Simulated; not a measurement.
`FC(F)(F)OC(F)(F)C(F)(F)F` + H₂ → `FC(F)C(F)(F)F` + `OC(F)(F)F` at 600 K and 1 bar (hydrogenolysis of a C–O bond).

Gas-phase electronic energies from the program, PBE0-D4/def2-TZVP geometries. CCSD(T)/CBS is the MP2 limit (def2-TZVPP, def2-QZVPP) plus CCSD(T) − MP2 in def2-TZVPP, frozen cores. This one scheme is used for every species. Each species was taken in one conformer, which may not be the lowest.

```tsv
species	CCSD(T)/CBS energy (Eh)	H − E (kJ/mol)	S (J/(mol·K))
`FC(F)(F)OC(F)(F)C(F)(F)F`	-987.65950	211.8	558.7
H₂	-1.17544	43.9	150.8
`FC(F)C(F)(F)F`	-575.65828	153.4	413.1
`OC(F)(F)F`	-413.21409	116.8	349.1
```

H − E and S are ideal-gas, rigid-rotor, harmonic terms from PBE0-D4/def2-TZVP, for one conformer and one mirror image of each species. For small species the MP2-based limit differs from directly extrapolated CCSD(T) by up to some mEh (0.8 for H₂); such offsets cancel only in part. 1 Eh = 2625.50 kJ/mol, R = 8.31446 J/(mol·K).

Task: By hand: ΔE, ΔH, ΔS and ΔG.

Result: ΔE = (-575.65828) + (-413.21409) − (-987.65950) − (-1.17544) = -0.03743 Eh = -98.3 kJ/mol. Δ(H − E) = 153.4 + 116.8 − 211.8 − 43.9 = 14.5, so ΔH = -83.8 kJ/mol. ΔS = 413.1 + 349.1 − 558.7 − 150.8 = 52.7 J/(mol·K). ΔG = -83.8 − 600 × (52.7)/1000 = -115.4 kJ/mol.

Task: By hand: the equilibrium constant, and the temperature at which ΔG would vanish if ΔH and ΔS stayed fixed.

Result: log₁₀ K = −ΔG/(RT ln 10) = 10.0. ΔH and −TΔS have one sign here, so there is no such temperature.

TΔS isn't small against ΔH here. A doubt of 5 kJ/mol in ΔE shifts log₁₀ K by 0.4 here. Other conformers and mirror images would add mixing entropy, several J/(mol·K) or more a flexible species. Modes under 60 cm⁻¹, often nearly free rotors, make the harmonic entropy too high. These are equilibria of isolated gas molecules and say nothing of rates. Largest T1 diagnostic: 0.012 (customary marks: 0.02 for closed shells, 0.045 for open ones).

Wall-clock times of runs on species here (2 to 12 atoms): CCSD(T)/def2-QZVPP single point, 0.15 s on 2 threads; PBE0-D4/def2-TZVP vibrational analysis (4 runs), 0.15 s to 2.5 min each on 2 to 4 threads, plus one NVIDIA H100 GPU for one of the runs. They ran on AMD EPYC 7R13 or Arm Neoverse V1 (where recorded). Some hosts and some GPUs were shared, so the times are rough. The program was a development build.
